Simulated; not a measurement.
Calculated with an electronic-structure code (gas phase, PBE0-D4/def2-TZVP geometries, no zero-point term in ΔE). CCSD(T)/CBS adds triple-zeta CCSD(T) − MP2 to the extrapolated MP2 energy (def2 sets, frozen cores). Functionals use def2-TZVPP. Each species was taken in one conformer, which may not be the lowest.

Consider the isomerisation: `[SiH3]OBC=S` → `OC1BS[SiH2]1`.

```json
{"level": "revPBE-D4", "ΔE (kJ/mol)": "30.1", "difference from CCSD(T)/CBS": "-36.0"}
{"level": "B97M-V", "ΔE (kJ/mol)": "48.7", "difference from CCSD(T)/CBS": "-17.4"}
{"level": "r2SCAN0-D4", "ΔE (kJ/mol)": "40.5", "difference from CCSD(T)/CBS": "-25.6"}
{"level": "LC-ωPBE", "ΔE (kJ/mol)": "29.0", "difference from CCSD(T)/CBS": "-37.1"}
{"level": "CCSD/def2-SVP", "ΔE (kJ/mol)": "80.7", "difference from CCSD(T)/CBS": "14.6"}
{"level": "HF/def2-TZVPP", "ΔE (kJ/mol)": "109.9", "difference from CCSD(T)/CBS": "43.8"}
{"level": "MP2/def2-TZVPP", "ΔE (kJ/mol)": "63.9", "difference from CCSD(T)/CBS": "-2.2"}
{"level": "CCSD(T)/def2-TZVPP", "ΔE (kJ/mol)": "73.2", "difference from CCSD(T)/CBS": "7.1"}
{"level": "SCS-MP2/def2-QZVPP", "ΔE (kJ/mol)": "78.3", "difference from CCSD(T)/CBS": "12.2"}
{"level": "HF/CBS(def2)", "ΔE (kJ/mol)": "112.9", "difference from CCSD(T)/CBS": "46.8"}
{"level": "CCSD(T)/CBS", "ΔE (kJ/mol)": "66.1", "difference from CCSD(T)/CBS": "0"}
```

Largest T1 diagnostic among the species: 0.015.

The D4 term adds −7.7 kJ/mol with B3LYP and −3.7 kJ/mol with PBE0; it sums over pairs of atoms, weighted by their polarisabilities, and B3LYP, whose exchange is more repulsive, gets the larger term. Leaving LDA and LC-ωPBE aside and taking each functional with its dispersion term where it has one, the values, not all of them listed here, spread over 53.6 kJ/mol, from PBE0-D4 to BLYP-D4. LDA lies −23.9 kJ/mol from PBE without D4.

CCSD(T)/CBS has its own doubt, a few kJ/mol and more with outer-core shells, so smaller differences from it don't rank the levels.

B3LYP here is the variant with VWN-RPA as its local correlation; programs differ in this.

Wall times of runs on species here (10 atoms): revPBE-D4/def2-TZVPP single point (2 runs), 1.1 to 2 s each; PBE-D4/def2-TZVPP single point (2 runs), 1.4 to 2.4 s each; PBE0-D4/def2-TZVPP single point (2 runs), 1.5 to 2.8 s each; B97M-V/def2-TZVPP single point (2 runs), 3.4 to 9.5 s each; PBE0-D4/def2-TZVP relaxation (2 runs), 26 s to 1.7 min each; PBE0-D4/def2-TZVP vibrational analysis (2 runs), 68 s to 2.3 min each. They ran on 4 threads of Arm Neoverse V2 or Intel Xeon 6975P-C. The hosts were shared, and the program was a development build.
